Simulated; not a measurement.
`C=C[SiH](C)S`. Total charge 0; spin multiplicity 1.

Z-matrix (Å, degrees):
```
Si
C 1 1.856
S 1 2.147 2 110.5
C 1 1.864 2 112.8 3 117.3
H 1 1.489 2 106.9 3 -120.2
C 2 1.331 1 122.4 3 118.9
H 2 1.089 1 119.1 3 -60.4
H 3 1.343 1 94.6 2 -54.9
H 4 1.092 1 110.8 2 -58.5
H 4 1.092 1 110.9 2 -178.8
H 4 1.093 1 110.2 2 61.3
H 6 1.087 2 122.4 1 -179.8
H 6 1.087 2 121.5 1 0.2
```

Q: List the harmonic frequencies (cm⁻¹, unscaled) at PBE0-D4/def2-TZVP. (Estimate.)

A: Computed: 77, 145, 165, 178, 183, 210, 325, 488, 543, 629, 666, 723, 762, 792, 848, 888, 1004, 1020, 1046, 1275, 1288, 1439, 1447, 1449, 1667, 2200, 2714, 3053, 3128, 3140, 3142, 3142, 3211.

Q: Is this a minimum?

A: Yes, all 33 modes are real.

Q: Give the ideal-gas thermochemistry at 298.15 K and 1 bar (rigid rotor, harmonic oscillator; point group C1, symmetry number 1).

A: Zero-point energy 257.1 kJ/mol; H(298) − E = 281.2 kJ/mol; entropy 368.8 J/(mol·K), of which translation 166.8, rotation 115.8, vibration 86.2; G(298) − E = 171.3 kJ/mol. Modes under 100 cm⁻¹ are hindered rotations or soft bends, so the harmonic entropy is rough.

Wall-clock times of runs on this molecule (13 atoms): PBE0-D4/def2-TZVP relaxation, 48 s; PBE0-D4/def2-TZVP vibrational analysis, 6.3 min. They ran on 4 threads of Arm Neoverse N1. The hosts were shared, so the times are rough. The program was a development build.
